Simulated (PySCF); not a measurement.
**A survey of ³¹P NMR shifts**

[PySCF: σ from GIAO-PBE0/pcSseg-1; geometry from GFN2-xTB; no solvent; fast rotation and ring inversion assumed for equivalent nuclei; single conformer; non-relativistic]

Shieldings were converted by a linear fit to measured shifts: ³¹P (scatter 18.1 ppm rms vs H3PO4, solution or neat liquid). A few per cent of atoms miss by over 2 rms, more outside the fitted compound classes.

Problem. Give the ³¹P shifts of `O=C1CCP(C2CC2)CC1`, `CC1=C[P@](=O)(C2CC2)CC1`, `C=CP(=O)(C=C)C1CCC1`, `C=C[C@@H]1C[P@@](=O)(C=C)[C@@H]1C`, `C=CC1=C(C)[P@](C)(=O)CC1`, `CP1CC[SiH](F)CC1`, `CC(C)P1(=O)C=CCC=C1`.

Solution. 
```
                         compound                                        environment  δ (ppm)
                O=C1CCP(C2CC2)CC1     phosphorus bonded to 3 C, in a 6-membered ring    -33.2
          CC1=C[P@](=O)(C2CC2)CC1  phosphorus bonded to 3 C, O, in a 5-membered ring     40.5
              C=CP(=O)(C=C)C1CCC1                        phosphorus bonded to 3 C, O      7.0
C=C[C@@H]1C[P@@](=O)(C=C)[C@@H]1C  phosphorus bonded to 3 C, O, in a 4-membered ring      8.0
         C=CC1=C(C)[P@](C)(=O)CC1  phosphorus bonded to 3 C, O, in a 5-membered ring     39.0
                 CP1CC[SiH](F)CC1     phosphorus bonded to 3 C, in a 6-membered ring    -45.7
              CC(C)P1(=O)C=CCC=C1  phosphorus bonded to 3 C, O, in a 6-membered ring     -3.8
```

Problem. Order these by ³¹P shift, lowest first.
A. C[C@@H]1[C@@H]([SiH3])[P@]1(=N)N(C)C
B. C=CCP1CCC(=O)CC1
C. CC=[P@]1(C)C=CC(OC)=C1
D. C#CC[P@@]1(=O)CCC[C@H]1C

Solution. B (-54.2 ppm, phosphorus bonded to 3 C, in a 6-membered ring), A (-32.0 ppm, phosphorus bonded to 2 C, 2 N, in a 3-membered ring), C (7.1 ppm, phosphorus bonded to 4 C, in a 5-membered ring), D (41.4 ppm, phosphorus bonded to 3 C, O, in a 5-membered ring).

Run times: 11 timed runs behind this (PBE0/pcSseg-1 NMR shielding; inputs of 20 to 24 atoms) took 36 s to 3.1 min of wall time each (median 95 s), on one thread of various Arm Neoverse processors (where recorded). Some hosts were shared with other jobs, which can slow a run.
